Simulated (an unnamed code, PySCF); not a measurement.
Reaction R1 + R2 → P1, each structure at its B3LYP-D3(BJ)/def2-TZVP stationary point, reached from a drawn start (curvature not checked).
R1: H6OSi2 (SMILES [SiH3]O[SiH3]), charge 0, multiplicity 1.
P1, H8O2Si2 (SMILES O.[SiH3]O[SiH3]) (charge 0, multiplicity 1):
```xyz
12

O     -0.141    -0.063     0.227
Si     1.460    -0.006     0.642
H      1.569     0.173     2.109
H      2.112    -1.265     0.236
H      2.086     1.143    -0.046
Si    -1.638     0.012     0.914
H     -2.540    -0.864     0.138
H     -1.568    -0.441     2.322
H     -2.134     1.406     0.869
H     -0.023    -0.327    -1.796
O      0.373    -0.345    -2.677
H      0.445     0.578    -2.938
```
R2, H2O (SMILES O) (charge 0, multiplicity 1):
```xyz
3

O      0.0000     0.0000     0.3896
H      0.0000     0.7650    -0.1949
H      0.0000    -0.7650    -0.1949
```

P less R. No zero-point or thermal terms. One arrangement of each flexible species, with no search for the lowest. No counterpoise correction.

Frozen-core correlation throughout. CBS: X⁻³ extrapolation of the correlation energy, Hartree–Fock from the larger set.

Codes used: the unnamed code with Gaussian orbitals; PySCF for the D3/D4 terms. All values are computed, each at the level named.

The comparison value is -129.1 meV (MP2/CBS(aug-cc-pV(T+d)Z, aug-cc-pV(Q+d)Z) + ΔCCSD(T)/aug-cc-pV(T+d)Z). It is a level with limits of its own, not the exact answer.

Problem. Order these levels by how close they come to the comparison value for the reaction energy, closest first: PBE/def2-TZVPPD, BLYP/def2-TZVPPD, BLYP-D3(BJ)/def2-TZVPPD, revPBE-D3(BJ)/def2-TZVPPD, B3LYP/def2-TZVPPD. Give each level's value less the comparison value.

Solution. revPBE-D3(BJ)/def2-TZVPPD (-5.3 meV), BLYP-D3(BJ)/def2-TZVPPD (-16.9 meV), PBE/def2-TZVPPD (28.4 meV), B3LYP/def2-TZVPPD (72.8 meV), BLYP/def2-TZVPPD (89.7 meV)
